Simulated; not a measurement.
# Molecular dynamics of Ge8H2N

input.yaml

```yaml
accuracy: low
crystal:
  lattice:
    - [8.004449, 0.0, 0.0]
    - [4.002224, 6.932056, 0.0]
    - [0.0, 0.0, 18.634753]
  atoms:
    - { symbol: H, position: [0.1666667, 0.1666667, 0.0536632] }
    - { symbol: H, position: [0.6666667, 0.1666667, 0.0536632] }
    - { symbol: H, position: [0.1666667, 0.6666667, 0.0536632] }
    - { symbol: H, position: [0.6666667, 0.6666667, 0.0536632] }
    - { symbol: Ge, position: [0.1666667, 0.1666667, 0.1368411] }
    - { symbol: Ge, position: [0.6666667, 0.1666667, 0.1368411] }
    - { symbol: Ge, position: [0.1666667, 0.6666667, 0.1368411] }
    - { symbol: Ge, position: [0.6666667, 0.6666667, 0.1368411] }
    - { symbol: Ge, position: [-0.1666667, 0.3333333, 0.1806813] }
    - { symbol: Ge, position: [0.3333333, 0.3333333, 0.1806813] }
    - { symbol: Ge, position: [-0.1666667, 0.8333333, 0.1806813] }
    - { symbol: Ge, position: [0.3333333, 0.8333333, 0.1806813] }
    - { symbol: Ge, position: [-0.1666667, 0.3333333, 0.3122017] }
    - { symbol: Ge, position: [0.3333333, 0.3333333, 0.3122017] }
    - { symbol: Ge, position: [-0.1666667, 0.8333333, 0.3122017] }
    - { symbol: Ge, position: [0.3333333, 0.8333333, 0.3122017] }
    - { symbol: Ge, position: [0.0, 0.0, 0.3560419] }
    - { symbol: Ge, position: [0.5, 0.0, 0.3560419] }
    - { symbol: Ge, position: [0.0, 0.5, 0.3560419] }
    - { symbol: Ge, position: [0.5, 0.5, 0.3560419] }
    - { symbol: "N", position: [0.6814625, 0.1740558, 0.5995176] }
    - { symbol: "N", position: [0.8199588, 0.025718, 0.6048839] }
basis:
  ecutwfc: 420.0
kpoints:
  mp_grid: { grid: [1, 1, 1] }
hamiltonian:
  xc: pbe
  dispersion: d3bj
  pseudopotentials: { kind: paw, paw: { folder: soft_1 } }
scf:
  occupations: { method: fermi_dirac, width: 0.02 }
  lower_state_search: "off"
md:
  timestep: 0.5
  n_steps: 500
  ensemble: nve
  initial_velocities: zero
  seed: 192940
  initial_site_velocities:
    - { site: 20, velocity: [0.005335, 0.0, -0.006358] }
    - { site: 21, velocity: [0.005335, 0.0, -0.006358] }
  constraints: [{ sites: [0, 1, 2, 3, 4, 5, 6, 7] }]
```

Launched with:

```bash
$ dft run input.yaml --threads 2 --pin off --max-ram 5120MiB --backend cpu --events-out ev --progress --plain --runs-dir out
```

It starts from an unrelaxed structure (largest force component 5.46 eV/Å).

Output, in part (step lines):

```
md step     0: t =     0.00 fs  T =    55.3 K  F+E_penalty+E_count = -69538.44797302 eV  E_kin = 0.100004 eV  conserved = -69538.34796905 eV  (24 SCF iters)
md step     1: t =     0.50 fs  T =    59.1 K  F+E_penalty+E_count = -69538.45488668 eV  E_kin = 0.106865 eV  conserved = -69538.34802198 eV  (8 SCF iters)
md step     2: t =     1.00 fs  T =    69.8 K  F+E_penalty+E_count = -69538.47451587 eV  E_kin = 0.126338 eV  conserved = -69538.34817813 eV  (10 SCF iters)
md step     3: t =     1.50 fs  T =    86.2 K  F+E_penalty+E_count = -69538.50437584 eV  E_kin = 0.155948 eV  conserved = -69538.34842825 eV  (11 SCF iters)
md step     4: t =     2.00 fs  T =   106.0 K  F+E_penalty+E_count = -69538.54051608 eV  E_kin = 0.191763 eV  conserved = -69538.34875349 eV  (11 SCF iters)
md step     5: t =     2.50 fs  T =   126.4 K  F+E_penalty+E_count = -69538.57785267 eV  E_kin = 0.228731 eV  conserved = -69538.34912170 eV  (4 SCF iters)
md step     6: t =     3.00 fs  T =   144.4 K  F+E_penalty+E_count = -69538.61071303 eV  E_kin = 0.261229 eV  conserved = -69538.34948412 eV  (4 SCF iters)
md step     7: t =     3.50 fs  T =   156.9 K  F+E_penalty+E_count = -69538.63363417 eV  E_kin = 0.283859 eV  conserved = -69538.34977557 eV  (5 SCF iters)
[... lines left out ...]
md step   500: t =   250.00 fs  T =   443.0 K  F+E_penalty+E_count = -69539.15141571 eV  E_kin = 0.801717 eV  conserved = -69538.34969827 eV  (9 SCF iters)
```

The steps, from the saved trajectory:

```tsv
time (fs)	T (K)	potential energy less start (eV)	conserved less start (meV/atom)
0.0	55	0.000	0.00
8.0	126	-0.129	-0.01
16.0	326	-0.490	-0.03
24.0	706	-1.179	-0.09
32.0	1030	-1.767	-0.09
40.0	1095	-1.883	-0.07
48.0	984	-1.682	-0.06
56.0	984	-1.681	-0.01
64.0	1254	-2.169	0.01
72.0	1512	-2.637	-0.01
80.0	1566	-2.734	-0.05
88.0	1383	-2.404	-0.05
96.0	1122	-1.932	-0.09
104.0	851	-1.443	-0.09
112.0	637	-1.054	-0.04
120.0	559	-0.913	-0.04
128.0	578	-0.946	-0.01
136.0	720	-1.203	0.01
144.0	933	-1.588	-0.01
152.0	1171	-2.020	-0.04
160.0	1325	-2.300	-0.04
168.0	1398	-2.432	-0.09
176.0	1304	-2.261	-0.08
184.0	1082	-1.859	-0.07
192.0	814	-1.375	-0.08
200.0	568	-0.929	-0.02
208.0	489	-0.786	-0.01
216.0	527	-0.854	0.00
224.0	609	-1.002	0.00
232.0	634	-1.048	-0.02
240.0	603	-0.993	-0.07
248.0	482	-0.774	-0.07
```

All steps were run. The conserved energy stayed within 0.098 meV per atom of its start (net change -0.079 meV per atom), so the integration is sound. A run of 0.25 ps of so small a system gives no equilibrium averages. Limits of this set-up: coarse k mesh, slab without dipole correction, low accuracy level.

Mean squared displacements from the first frame to the last: H 0.00 Å², Ge 0.27 Å², N 1.15 Å².

Last frame:

```xyz
22
Lattice="8.0044 0.0000 0.0000 4.0022 6.9321 0.0000 0.0000 0.0000 18.6348" Properties=species:S:1:pos:R:3
H 2.001 1.155 1.000
H 6.003 1.155 1.000
H 4.002 4.621 1.000
H 8.004 4.621 1.000
Ge 2.001 1.155 2.550
Ge 6.003 1.155 2.550
Ge 4.002 4.621 2.550
Ge 8.004 4.621 2.550
Ge -0.015 2.322 3.877
Ge 3.973 2.335 3.895
Ge 1.973 5.780 3.863
Ge 6.039 5.762 3.807
Ge 0.018 2.299 6.438
Ge 4.029 2.286 6.446
Ge 2.019 5.766 6.430
Ge 6.033 5.736 6.397
Ge 0.056 -0.061 7.130
Ge 4.029 0.004 7.346
Ge 1.979 3.472 7.354
Ge 6.027 3.443 7.363
N 6.813 1.592 10.659
N 7.450 0.726 10.536
```

Run time: 11 min on 2 threads of AMD EPYC 9R45 96-Core Processor (Zen 5), with other jobs on the host, peak memory 1.1 GiB.
